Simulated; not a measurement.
Species: the gadolinium ion Gd+. Configuration: [Xe] 4f7 5d1 5f1 (not the ground configuration).

Method: Dirac Kohn-Sham, PBEsol, spin-unpolarised, spherical densities, point nucleus; open shells fill j = l - 1/2 first; computed with a radial shooting solver on a logarithmic mesh with Libxc functionals.

Energy parts (hartree):
part                       energy
total                 -11275.7760
kinetic                12297.0008
electron-nucleus      -27683.0491
Hartree                 4355.9509
exchange-correlation    -245.6786

Orbitals (lengths in bohr, moments of r in powers of bohr):
orbital  occ.  eigenvalue (hartree)      <r^4>
1s1/2       2             -1838.973  1.142e-06
2s1/2       2             -303.7924  0.0001810
2p1/2       2             -288.4950  0.0001120
2p3/2       4             -262.9378  0.0001470
3s1/2       2             -67.61515   0.007039
3p1/2       2             -60.98688   0.006400
3p3/2       4             -55.74541   0.007847
3d3/2       4             -44.29664   0.005680
3d5/2       6             -43.15435   0.006050
4s1/2       2             -13.90167     0.1736
4p1/2       2             -11.32258     0.1976
4p3/2       4             -10.15412     0.2421
4d3/2       4              -5.90533     0.3465
4d5/2       6              -5.69416     0.3700
4f5/2       6              -0.70196      2.547
4f7/2       1              -0.67423      2.738
5s1/2       2              -2.19734      5.893
5p1/2       2              -1.48625      9.728
5p3/2       4              -1.32475      12.39
5d3/2       1              -0.43366      76.36
5d5/2       0              -0.42048      83.38
5f5/2       1              -0.09118       9785
5f7/2       0              -0.09113       9812
6s1/2       0              -0.42226      279.7
6p1/2       0              -0.28738      690.3
6p3/2       0              -0.26999      860.2
6d3/2       0              -0.13933       5266
6d5/2       0              -0.13798       5450

The highest occupied level is 5f5/2 at -2.481 eV. The configuration is held as typed, so some empty levels lie below it. The density falls to 0.001 e/bohr^3 at r = 3.78 bohr. Summed over all electrons, <r^2> = 124.5 bohr^2, which gives a Langevin (diamagnetic) susceptibility term of -98.6 x 10^-6 cm^3/mol.

Timing: the run behind this needed 0.22 s (wall time) on one thread (processor not recorded).
